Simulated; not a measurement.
Consider the redistribution: `[F][Sn]([F])([F])[O][SiH3]` + `C[SiH2][SiH](N)O` → `N[SiH](O)[SiH2][SiH3]` + `C[O][Sn]([F])([F])[F]`.

Calculated with an electronic-structure code (gas phase, PBE0-D4/def2-TZVP geometries, no zero-point term in ΔE). CCSD(T)/CBS adds triple-zeta CCSD(T) − MP2 to the extrapolated MP2 energy (def2 sets, frozen cores). DFT in def2-TZVPP. B3LYP here is the variant with VWN-RPA as its local correlation; programs differ in this. def2 core potentials past Kr. For Sn outer-core shells are correlated without core-valence functions, which leaves a few kJ/mol of doubt a bond. One conformer a species, not always the lowest.

| level | ΔE (kJ/mol) |
| --- | --- |
| PBE-D4 | 152.6 |
| r2SCAN-D4 | 174.4 |
| B3LYP-D4 | 176.1 |
| r2SCAN | 174.6 |
| MP2/def2-TZVPP | 196.9 |
| HF/def2-QZVPP | 205.5 |
| SCS-MP2/def2-QZVPP | 198.1 |
| HF/CBS(def2) | 205.8 |

(1) What does CCSD(T)/CBS give? (An estimate is asked.)

Largest T1 diagnostic among the species: 0.015.

## Answers

(1) The program gave: +186.5 kJ/mol. The listed levels differ from it by -33.9, -12.1, -10.4, -11.9, 10.4, 19.0, 11.6, 19.3 kJ/mol.

From PBE to PBE0 (25 % exact exchange), in def2-TZVPP and without D4, ΔE moves by +12.7 kJ/mol. In def2-TZVPP, CCSD(T) changes the Hartree–Fock value by −19.1 kJ/mol (the triples alone add −3.8 kJ/mol) and MP2 changes it by −5.8 kJ/mol.

CCSD(T)/CBS has its own doubt, a few kJ/mol and more with outer-core shells, so smaller differences from it don't rank the levels.

Wall-clock times of runs on species here (9 to 14 atoms): PBE-D4/def2-TZVPP single point (4 runs), 1.9 to 5.5 s each on 2 to 8 threads, plus one NVIDIA H100 GPU for one of the runs; CCSD(T)/def2-TZVPP single point (4 runs), 11 s to 9.9 min each on 2 to 8 threads, plus one NVIDIA H100 GPU for one of the runs. They ran on various AMD EPYC and Arm Neoverse processors (where recorded). Some hosts and some GPUs were shared, so the times are rough. The program was a development build.
